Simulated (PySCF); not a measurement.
trans-butane (C4H10), singlet, at a GFN2-xTB geometry.

Input for PySCF:
```python
from pyscf import gto, scf, dft

mol = gto.Mole()
mol.atom = '''
    C     0.69972710    1.81214548   -0.01176203
    C     0.70675440    0.28853896    0.00289920
    C    -0.70675440   -0.28853896   -0.00289920
    C    -0.69972710   -1.81214548    0.01176203
    H     1.71545059    2.20096356   -0.00734751
    H    -1.71545059   -2.20096356    0.00734751
    H     0.18011936    2.19963272    0.86211672
    H     0.19425279    2.18273075   -0.90112412
    H    -0.19425279   -2.18273075    0.90112412
    H    -0.18011936   -2.19963272   -0.86211672
    H     1.24912394   -0.08031491   -0.87090544
    H     1.23499164   -0.06341428    0.89219486
    H    -1.23499164    0.06341428   -0.89219486
    H    -1.24912394    0.08031491    0.87090544
'''
mol.basis = 'sto-3g'
mol.verbose = 4
mol.build()

mf = dft.RKS(mol)
mf.xc = 'r2scan'
mf.kernel()
mf.analyze()
```

Problem. Predict the number of basis functions from R2SCAN/STO-3G in PySCF.

Solution. 30

Problem. Estimate the nuclear repulsion energy that R2SCAN/STO-3G returns for this input.

Solution. 131.2512 Eh

Problem. Predict the dipole moment from R2SCAN/STO-3G.

Solution. 0.00 D

Problem. Predict the total energy from R2SCAN/STO-3G.

Solution. -156.4828 Eh

Problem. Predict the HOMO-LUMO gap from R2SCAN/STO-3G.

Solution. 16.24 eV

Problem. What is the computed HOMO energy (R2SCAN/STO-3G)?

Solution. -6.72 eV
